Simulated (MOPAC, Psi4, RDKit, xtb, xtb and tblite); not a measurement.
Two geometries of SMILES COC(=O)[SiH2][SiH2]C(C)(C)C (C6H16O2Si2), relaxed at GFN2-xTB with one dihedral held; other torsions can differ between them too.

Structure A

```
26

C     -4.4776     0.2079    -0.4260
O     -3.3462    -0.2203     0.3227
C     -2.3900     0.6888     0.5710
O     -2.4518     1.8292     0.1873
Si    -0.9767    -0.1102     1.5932
Si    -1.2133    -2.4090     1.4946
C     -0.5973    -3.1111    -0.1923
C     -0.8369    -4.6192    -0.2535
C      0.8984    -2.8408    -0.3549
C     -1.3483    -2.4421    -1.3432
H     -4.1809     0.4437    -1.4502
H     -4.9130     1.1002     0.0279
H     -5.1870    -0.6156    -0.4142
H     -1.1342     0.4574     2.9382
H      0.2535     0.4910     1.0628
H     -2.5938    -2.8790     1.6891
H     -0.4154    -3.0684     2.5436
H     -0.4810    -5.0263    -1.2002
H     -1.8968    -4.8473    -0.1641
H     -0.3112    -5.1263     0.5526
H      1.2569    -3.2376    -1.3050
H      1.1078    -1.7724    -0.3357
H      1.4662    -3.3143     0.4437
H     -1.1590    -1.3692    -1.3610
H     -1.0292    -2.8552    -2.3007
H     -2.4213    -2.5972    -1.2488
```

Structure B

```
26

C     -3.9920     0.1218    -0.8193
O     -3.0524    -0.3213     0.1530
C     -2.2224     0.5974     0.6709
O     -2.2376     1.7590     0.3472
Si    -1.0376    -0.2642     1.9019
Si     0.1597    -1.8747     0.7442
C      1.0456    -1.1337    -0.8002
C      1.9303    -2.1936    -1.4570
C      1.9150     0.0516    -0.3799
C      0.0132    -0.6500    -1.8189
H     -3.4741     0.4000    -1.7399
H     -4.5376     0.9906    -0.4460
H     -4.6678    -0.7101    -0.9993
H     -1.9210    -0.8325     2.9262
H     -0.2808     0.8188     2.5375
H     -0.6698    -2.9969     0.2745
H      1.1984    -2.4737     1.5994
H      2.4341    -1.7831    -2.3321
H      1.3385    -3.0487    -1.7769
H      2.6898    -2.5468    -0.7630
H      2.4385     0.4652    -1.2421
H      1.3083     0.8443     0.0562
H      2.6603    -0.2533     0.3526
H     -0.5909     0.1575    -1.4086
H      0.5085    -0.2711    -2.7133
H     -0.6500    -1.4600    -2.1182
```

Q: Which is lower in energy at the level PBE0-D3(BJ)/def2-SVP // GFN2-xTB (Psi4), and by how much?

A: B is lower, by 2.57 kJ/mol (dihedral O2–C3–Si5–Si6: 15° in A, 60° in B).

E(B) − E(A) in kJ/mol at the other levels, on the same two geometries: GFN2-xTB (xtb and tblite) -3.34; MMFF94 // GFN2-xTB (RDKit) -3.55; PBE0/def2-SVP // GFN2-xTB (Psi4) -2.08; PBE/def2-SVP // GFN2-xTB (Psi4) -1.67; PBE-D3(BJ)/def2-SVP // GFN2-xTB (Psi4) -2.18; UFF // GFN2-xTB (RDKit) 2.43; PM6, restricted, heats of formation // GFN2-xTB (MOPAC) -3.06; PM3, restricted, heats of formation // GFN2-xTB (MOPAC) -4.04; GFN1-xTB // GFN2-xTB (xtb) 0.19.
